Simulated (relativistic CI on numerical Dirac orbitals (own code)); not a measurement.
**Electric-dipole transitions in Fl CVII**

Calculated at this level of theory: Dirac-Coulomb-Breit CI, KLI orbitals optimised for each configuration, a model potential for QED, unscaled Slater integrals (own radial code, finite nucleus).

Configurations in the expansion (outside the closed core 1s2): 2s2.2p4, 2s.2p5, 2p6, 2s2.2p3.3s, 2s2.2p3.3p, 2s2.2p3.3d, 2p5.3s, 2s.2p4.3s, 2p5.3p, 2s2.2p3.4s, 2p5.3d, 2s2.2p3.4p, 2s.2p4.3p, 2s2.2p2.3s2, 2s2.2p3.4d, 2s2.2p3.4f. Levels of other configurations are missing.

```csv
λ vac (nm),Lower,Upper,A (s⁻¹),log gf,S velocity/length
0.03483,2s2.2p4 3P_2 [1],2s2.2p3.3d 3D°_2 [91],1.24e+16,0.05,0.99
0.03483,2s2.2p4 3P_2 [1],2s2.2p3.3d 3F°_3 [90],1.18e+16,0.18,0.99
0.05149,2s2.2p4 3P_1 [3],2s2.2p3.3d 3P°_2 [116],4.81e+15,-0.02,0.99
0.05151,2s2.2p4 1D_2 [4],2s2.2p3.3d 3F°_3 [115],5.39e+15,0.18,0.99
0.05167,2s2.2p4 1D_2 [4],2s2.2p3.3d 1D°_2 [113],1.07e+16,0.33,0.99
0.05168,2s2.2p4 3P_1 [3],2s2.2p3.3d 3D°_2 [111],1.03e+16,0.32,0.99
0.05168,2s2.2p4 1D_2 [4],2s2.2p3.3d 1F°_3 [112],1.14e+16,0.50,0.99
0.05176,2s2.2p4 3P_2 [1],2s2.2p3.3d 3D°_3 [21],1.40e+16,0.60,0.99
0.05181,2s2.2p4 3P_2 [1],2s2.2p3.3d 3D°_2 [20],6.22e+15,0.10,0.99
0.05197,2s2.2p4 1S_0 [2],2s2.2p3.3d 1P°_1 [22],8.71e+15,0.02,0.99
0.09386,2s2.2p4 3P_2 [1],2s.2p5 1P°_1 [6],2.05e+15,-0.09,0.98
0.09509,2s2.2p4 3P_2 [1],2s.2p5 3P°_2 [5],1.18e+15,-0.10,0.99
0.14461,2s2.2p3.3p 3D_3 [11],2s2.2p3.4d 3F°_4 [43],8.93e+14,0.40,0.99
0.14747,2s2.2p3.3d 3D°_2 [15],2s2.2p3.4f 3F_3 [47],1.47e+15,0.53,1.00
0.14758,2s2.2p3.3d 3F°_3 [16],2s2.2p3.4f 3G_4 [48],1.83e+15,0.73,1.00
0.15750,2s2.2p3.3d 3F°_4 [19],2s2.2p3.4f 3G_5 [57],1.82e+15,0.87,1.00
0.15791,2s2.2p3.3d 3D°_2 [20],2s2.2p3.4f 3F_3 [58],1.48e+15,0.59,1.00
0.15838,2s2.2p3.3d 3D°_3 [21],2s2.2p3.4f 3F_4 [56],1.62e+15,0.74,1.00
0.32749,2s2.2p3.3s 3P°_2 [7],2s2.2p3.3p 3D_3 [11],1.86e+14,0.32,1.02
0.32852,2s2.2p3.3p 3D_2 [9],2s2.2p3.3d 3F°_3 [16],1.37e+14,0.19,1.03
```

Terms are leading LS components. Brackets give the number of a level in order of energy, since labels repeat. The list gives strong lines, with weight on those to low levels, among the lowest 200 of 291 levels, so that lines to higher ones, which can be the strongest, are missing. Levels whose partners in the same complex of configurations lie outside the list can be far off, and so can their lines. Rates are taken at the computed energies, electric ones in the length gauge. A velocity-to-length ratio far from 1 marks an uncertain rate.

At this charge energies of transitions that change n are usually good to better than 1 %, and those within a shell (Δn = 0) to a few per cent.

LS names give the leading component of a level, which can be under half, so a name can repeat, a term be missing and a line seem to break the LS rules.

The run behind this needed 1.1 s of wall time on one thread (processor not recorded).
